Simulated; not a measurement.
Values are calculated unless marked as measured or tabulated.
All-electron atom: Cm LXXXIII in [Ne] 3s2 3p2.

Level of theory: scalar-relativistic Kohn-Sham, PBEsol, spin-unpolarised, spherical densities, finite nucleus; Fermi nuclear charge, rms radius 5.8153 fm (a radial shooting solver on a logarithmic mesh with Libxc functionals).

Energy parts (hartree):
part                       energy
total                 -21847.4352
kinetic                27650.0750
electron-nucleus      -50832.5556
Hartree                 1549.0857
exchange-correlation    -214.0404

Orbitals (lengths in bohr, moments of r in powers of bohr; r(90%) holds 90 % of the orbital's charge):
| orbital | occ. | eigenvalue (hartree) | r(90%) | <r^4> |
|---|---|---|---|---|
| 1s | 2 | -5025.542 | 0.0238 | 1.554e-07 |
| 2s | 2 | -1183.851 | 0.0831 | 0.00001986 |
| 2p | 6 | -1021.667 | 0.0816 | 0.00001846 |
| 3s | 2 | -477.0267 | 0.190 | 0.0005493 |
| 3p | 2 | -430.4474 | 0.196 | 0.0006190 |
| 3d | 0 | -400.8596 | 0.179 | 0.0004194 |
| 4s | 0 | -253.1910 | 0.344 | 0.006163 |
| 4p | 0 | -234.4032 | 0.357 | 0.007148 |

The highest occupied level is 3p at -11713.1 eV. The density falls to 0.001 e/bohr^3 at r = 0.42 bohr. Summed over all electrons, <r^2> = 0.1045 bohr^2, which gives a Langevin (diamagnetic) susceptibility term of -0.0828 x 10^-6 cm^3/mol. For comparison, the ionisation energy in NIST's Atomic Spectra Database is 12740 eV (theoretical). In exact Kohn-Sham theory the highest level is minus the ionisation energy, but local and semilocal functionals leave it too shallow, through self-interaction and a potential that decays too fast; potentials with the right tail come closer. The electron density at the nucleus is 9.609e+06 e/bohr^3 (large components only).

Beside tabulated values, note that spin-unpolarised runs miss the spin-polarisation part of the exchange energy of open shells, and scalar-relativistic runs lack spin-orbit coupling.

Timing: the calculation behind this took 0.07 s on one thread (processor not recorded).
